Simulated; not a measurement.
Kinetic energies: the exact non-interacting value of the Kohn-Sham orbitals and orbital-free approximations, as 100 (|E| - |E exact|)/|E exact|, negative where the magnitude is too small. Species: Lr+ [Rn] 5f14 7s2; Ga30+ 1s1. Calculated with a radial shooting solver on a logarithmic mesh with Libxc functionals: non-relativistic Kohn-Sham, PBE, spin-polarised, spherical densities, point nucleus. Every spin shell is full or empty, so the densities are truly spherical. Functionals are evaluated on that one density, not self-consistently.

| functional | Lr+ | Ga30+ |
|---|---|---|
| exact (hartree) | 33556.7 | 480.297 |
| Thomas-Fermi | -4.24 | -8.24 |
| von Weizsacker | -67.50 | 0.00 |
| TF + vW/9 | -0.63 | +2.88 |
| revAPBEK | +0.18 | +3.09 |
| Perdew 92 | -0.62 | +2.90 |
| Thakkar | -0.84 | +2.55 |
| Pearson | -0.76 | -2.22 |
| LKT | +14.48 | +62.78 |
| PG1 | +11.26 | +55.47 |
| DePristo-Kress | -0.19 | +3.08 |
| Ernzerhof | -0.45 | +6.85 |

Of two timed runs behind this, the shorter took 0.07 s of wall time and the longer 0.46 s, on one thread (processor not recorded).
